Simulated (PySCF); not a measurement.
**Computed structure and properties of [Gd(HCOO)2]+**

System: [Gd(HCOO)2]+ (singlet in the valence; each metal's 4f electrons, 7 of them, lie in its core potential, out of spins and levels); start: template (D2d). Method: PySCF 2.14.0, RKS BP86, Gd lcecp-1-SVP with ECP53, O def2-SVP, C def2-SVP, H def2-SVP; non-relativistic Hamiltonian with scalar-relativistic core potentials where named; density fitting; no spin-orbit coupling.

Input of the relaxation:

```python
mol = gto.M(atom='''
Gd     0.00000    -0.00000     0.00000
O      0.77780     0.77780     2.21430
O     -0.77780    -0.77780     2.21430
C     -0.00000     0.00000     2.83430
H     -0.00000     0.00000     3.93430
O      0.77780    -0.77780    -2.21430
O     -0.77780     0.77780    -2.21430
C      0.00000    -0.00000    -2.83430
H      0.00000    -0.00000    -3.93430''',
    basis={'Gd': 'lcecp-1-SVP', 'O': 'def2-SVP', 'C': 'def2-SVP', 'H': 'def2-SVP'},
    ecp={'Gd': 'lcecp-1-SVP'},
    charge=1, spin=0)
mf = dft.RKS(mol, xc='B88,P86')
mf.grids.atom_grid = (50, 194)  # f atoms: unpruned, at least (60, 302)
mf = mf.density_fit()  # fitting sets: Gd AutoAux, O def2-universal-JKFIT, C def2-universal-JKFIT, H def2-universal-JKFIT
mf.conv_tol = 1e-08; mf.max_cycle = 55
mf.kernel(dm0)  # dm0: converged density of the start geometry
# quasi-Newton relaxation in Cartesian coordinates to a largest gradient under 0.00045 Eh/bohr, steps kept in the point group
```

Run from Python with OMP_NUM_THREADS=2; the lines above give its settings. Where DIIS fails, smearing, a level shift and second-order steps follow.
It took 42 s on 2 threads of Arm Neoverse V1 (shared host), from the converged density of the start.

Course of the relaxation:

```json
{"step": "0", "energy above end (eV)": "0.7639", "largest force component within the symmetry (eV/Å)": "1.835"}
{"step": "1", "energy above end (eV)": "0.4082", "largest force component within the symmetry (eV/Å)": "0.927"}
{"step": "2", "energy above end (eV)": "0.1149", "largest force component within the symmetry (eV/Å)": "0.803"}
{"step": "3", "energy above end (eV)": "0.0103", "largest force component within the symmetry (eV/Å)": "0.303"}
{"step": "4", "energy above end (eV)": "0.0004", "largest force component within the symmetry (eV/Å)": "0.061"}
{"step": "5", "energy above end (eV)": "0.0000", "largest force component within the symmetry (eV/Å)": "0.002"}
```

Relaxed geometry (D2d):

```xyz
9

Gd    0.0000    0.0000    0.0000
O     0.7889    0.7889    1.9793
O    -0.7889   -0.7889    1.9793
C     0.0000    0.0000    2.6244
H     0.0000    0.0000    3.7397
O     0.7889   -0.7889   -1.9793
O    -0.7889    0.7889   -1.9793
C     0.0000    0.0000   -2.6244
H     0.0000    0.0000   -3.7397
```

```tsv
contact	Å
Gd1–O2 (HCOO)	2.272
Gd1–O6 (HCOO)	2.272
```

On the finer grid (75, 302):

- HOMO: -12.39 eV
- LUMO: -7.74 eV
- Dipole about the centre of mass: 0.00 D
- Set of Mulliken populations of Gd1 outside the core potential: s 2.26, p 6.24, d 1.08, f 0.07
- D3(BJ) dispersion energy (not in the energies): -0.334 eV

```json
{"atom": "Gd1", "Mulliken (e)": "1.36", "Löwdin (e)": "1.07", "spin (e)": "0.00"}
{"atom": "O2", "Mulliken (e)": "-0.34", "Löwdin (e)": "-0.16", "spin (e)": "0.00"}
{"atom": "O3", "Mulliken (e)": "-0.34", "Löwdin (e)": "-0.16", "spin (e)": "0.00"}
{"atom": "C4", "Mulliken (e)": "0.37", "Löwdin (e)": "0.21", "spin (e)": "0.00"}
{"atom": "H5", "Mulliken (e)": "0.13", "Löwdin (e)": "0.07", "spin (e)": "0.00"}
{"atom": "O6", "Mulliken (e)": "-0.34", "Löwdin (e)": "-0.16", "spin (e)": "0.00"}
{"atom": "O7", "Mulliken (e)": "-0.34", "Löwdin (e)": "-0.16", "spin (e)": "0.00"}
{"atom": "C8", "Mulliken (e)": "0.37", "Löwdin (e)": "0.21", "spin (e)": "0.00"}
{"atom": "H9", "Mulliken (e)": "0.13", "Löwdin (e)": "0.07", "spin (e)": "0.00"}
```

The 4f levels lie in the core potential and are missing. Their spin isn't counted.

On the grid (50, 194), as all that follows. Harmonic modes: 2 unstable but soft, so probably a saddle point, though modes this soft are near the noise (counted below −25 cm⁻¹); lowest -28 cm⁻¹ (negative: unstable), highest 3031 cm⁻¹, zero-point energy 1.228 eV.

Taking off one HCOO (charge -1, singlet; the rest: singlet) in vacuum, both parts rigid, costs 15.15 eV; the small basis without counterpoise inflates it. Most of it is the attraction of opposite charges; other ways to part are cheaper, and one spin state was tried for the rest.

Rigid scan of HCOO along the line from its metal, all other atoms held (where the atom bridges, its other bond changes as well):

```csv
distance to the donors' midpoint (Å),energy (eV)
1.68,1.050
1.78,0.412
1.88,0.092
1.98,0.000
2.08,0.073
2.18,0.261
2.38,0.846
2.68,1.920
3.08,3.272
3.58,4.522
```

One start shape was tried, so this needn't be the lowest isomer.

An lcecp potential fixes the number of 4f electrons, so in runs with it no electron can move into or out of that shell.
